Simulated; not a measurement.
Results of a calculation; reference values are marked as such.
The bromine ion Br6+, 29 electrons, occupied as [Ar] 3d10 4s1. Code: a radial shooting solver on a logarithmic mesh with Libxc functionals. Model: scalar-relativistic Kohn-Sham, BLYP, spin-polarised, spherical densities, point nucleus; open shells are filled with parallel spins first.

Unscreened Slater integrals over Kohn-Sham orbitals (eV). They are taken over the spin-up orbitals. Empty in this configuration: 4p.

\begin{tabular}{lr}
integral & value \\ \hline
F0(4s,4s) & 17.178 \\
F0(4s,3d) & 21.591 \\
G2(4s,3d) & 2.1236 \\
F0(4s,3p) & 21.678 \\
G1(4s,3p) & 1.7529 \\
F0(4s,3s) & 21.726 \\
G0(4s,3s) & 1.2969 \\
F0(4s,4p) & 16.376 \\
G1(4s,4p) & 11.187 \\
F0(3d,3d) & 42.946 \\
F2(3d,3d) & 20.608 \\
F4(3d,3d) & 12.974 \\
F0(3d,3p) & 43.110 \\
F2(3d,3p) & 20.725 \\
G1(3d,3p) & 25.016 \\
G3(3d,3p) & 15.535 \\
F0(3d,3s) & 43.505 \\
G2(3d,3s) & 19.083 \\
F0(3d,4p) & 20.027 \\
F2(3d,4p) & 4.9508 \\
G1(3d,4p) & 1.7707 \\
G3(3d,4p) & 1.6660 \\
F0(3p,3p) & 43.707 \\
F2(3p,3p) & 21.926 \\
F0(3p,3s) & 44.081 \\
G1(3p,3s) & 29.147 \\
F0(3p,4p) & 20.099 \\
F2(3p,4p) & 4.8020 \\
G0(3p,4p) & 1.2911 \\
G2(3p,4p) & 1.5229 \\
F0(3s,3s) & 44.511 \\
F0(3s,4p) & 20.133 \\
G1(3s,4p) & 1.4350 \\
F0(4p,4p) & 15.698 \\
F2(4p,4p) & 8.4083 \\
\end{tabular}

Run time: the run behind this took 0.2 s of wall time on one thread (processor not recorded).
